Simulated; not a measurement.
Isolated molecules relaxed with PBE0-D4/def2-TZVP; ΔE leaves out vibrations. CCSD(T)/CBS adds triple-zeta CCSD(T) − MP2 to the extrapolated MP2 energy (def2 sets, frozen cores). This one scheme is used for every species. Functionals use def2-TZVPP. HSE06 is defined as in plane-wave codes. One conformer a species, not always the lowest. Close contacts that the SMILES don't draw, and that count in the energies: O···B 1.66 Å in `BC(=O)N=C`.

`BC(=O)N=C` + `O[Si](O)(O)O` → `BO[Si](O)(O)O` + `C=NC=O`  (ligand exchange at a B–C bond)

`BC(=O)N=C`:

Cartesian coordinates in Å:
```
B 0.012 -0.830 -1.632
C 0.320 -0.196 -0.269
O 0.890 -1.319 -0.315
N 0.421 0.725 0.653
C -0.244 1.073 1.658
H -1.028 -1.409 -1.745
H 0.690 -0.521 -2.565
H -1.131 0.531 1.990
H 0.070 1.947 2.224
```

`O[Si](O)(O)O`:

Z-matrix (Å, degrees):
```
Si
O 1 1.631
O 1 1.631 2 106.4
O 1 1.631 2 106.4 3 -124.1
O 1 1.631 2 115.9 3 118.0
H 2 0.958 1 116.6 3 -36.8
H 3 0.958 1 116.6 2 160.8
H 4 0.958 1 116.6 2 36.8
H 5 0.958 1 116.6 2 81.2
```

`BO[Si](O)(O)O`:

Z-matrix (Å, degrees):
```
Si
O 1 1.644
O 1 1.621 2 109.2
O 1 1.624 2 113.4 3 -115.6
O 1 1.632 2 103.5 3 121.9
B 2 1.346 1 132.2 3 149.9
H 3 0.958 1 117.3 2 38.8
H 4 0.958 1 117.4 2 -70.2
H 5 0.958 1 117.1 2 -171.5
H 6 1.205 2 120.3 1 -1.6
H 6 1.198 2 118.4 1 178.5
```

`C=NC=O`:

```xyz
7

C     0.318    1.065    0.299
N     0.222   -0.141    0.644
C    -0.294   -1.105   -0.215
O     0.230   -1.465   -1.233
H    -0.039    1.439   -0.666
H     0.773    1.780    0.983
H    -1.211   -1.573    0.188
```

Q: Is it downhill or uphill in electronic energy at CCSD(T)/CBS, and by how much? (An estimate is asked.)

A: Computed: Downhill: ΔE = -131.4 kJ/mol.

Q: What do these levels give: LDA (SPW92), r2SCAN-D4, PBE0-D4, HSE06-D4, BHLYP-D4, B2PLYP, revPBE, PBE0, BHLYP, LC-ωPBE, CCSD/def2-SVP, MP2/def2-TZVPP? (An estimate is asked.)

A: Computed: LDA (SPW92) -81.5, r2SCAN-D4 -110.3, PBE0-D4 -111.3, HSE06-D4 -110.8, BHLYP-D4 -144.9, B2PLYP -130.5, revPBE -101.3, PBE0 -110.2, BHLYP -143.0, LC-ωPBE -113.6, CCSD/def2-SVP -154.9, MP2/def2-TZVPP -129.0 kJ/mol.

Largest T1 diagnostic among the species: 0.018.

From PBE to PBE0 (25 % exact exchange), in def2-TZVPP and without D4, ΔE moves by −12.7 kJ/mol. Leaving LDA and LC-ωPBE aside and taking each functional with its dispersion term where it has one, the values, not all of them listed here, spread over 46.2 kJ/mol, from BHLYP-D4 to PBE-D4. LDA lies +15.9 kJ/mol from PBE without D4.

Wall-clock times of runs on species here (7 to 11 atoms): PBE-D4/def2-TZVPP single point (4 runs), 2.4 to 4.8 s each; PBE0-D4/def2-TZVPP single point (4 runs), 2.6 to 5 s each; BHLYP-D4/def2-TZVPP single point (4 runs), 2.6 to 5.5 s each; CCSD(T)/def2-SVP single point (4 runs), 3 to 9 s each; PBE0-D4/def2-TZVP relaxation (4 runs), 44 to 77 s each; PBE0-D4/def2-TZVP vibrational analysis (4 runs), 96 s to 4.1 min each. They ran on 2 to 4 threads of various Arm Neoverse processors (where recorded). Some hosts were shared, so the times are rough. The program was a development build.
